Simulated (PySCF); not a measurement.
A GIAO shielding run with PySCF 2.14.0 with density-fitted response routines (density fitting, non-relativistic, gas phase) on `C#C[C@@H]1CS[Si@@H](O)C1=C`, C6H8OSSi:

```
$ OMP_NUM_THREADS=1 python probes_run.py task.json out

{"job": {"kind": "nmr", "xc": "PBE0", "basis": "pcSseg-1"}, "charge": 0, "multiplicity": 1}
C      2.639230    -1.424699    -0.839979
C      1.866352    -0.704522    -0.277674
C      0.904258     0.139011     0.403811
C      0.743357    -0.334673     1.852299
S     -0.609914     0.574467     2.673826
Si    -1.864253     0.430295     0.934585
O     -2.789436     1.742371     0.723732
C     -0.446043     0.160337    -0.284460
C     -0.588720     0.004941    -1.591962
H      3.327409    -2.043466    -1.333714
H      1.289909     1.168503     0.422262
H      0.502848    -1.397883     1.884006
H      1.647207    -0.157028     2.432539
H     -2.831171    -0.648980     1.008106
H     -2.488573     2.624295     0.932183
H     -1.561889     0.037894    -2.051570
H      0.252434    -0.158834    -2.248437
```

Hardware: 1 thread of an Arm Neoverse N1, shared host. The job also computes population analyses, field gradients, ring-centre shieldings.

(1) How large is the calculation?

(2) How long does it take, and how much memory does it need?

Results:

(1) 82 electrons, 207 basis functions and 1117 auxiliary functions.

(2) 81 s of wall time, with 15 SCF cycles and 5 response iterations; peak memory 0.93 GiB. Times on a shared host scatter by some tens of per cent.
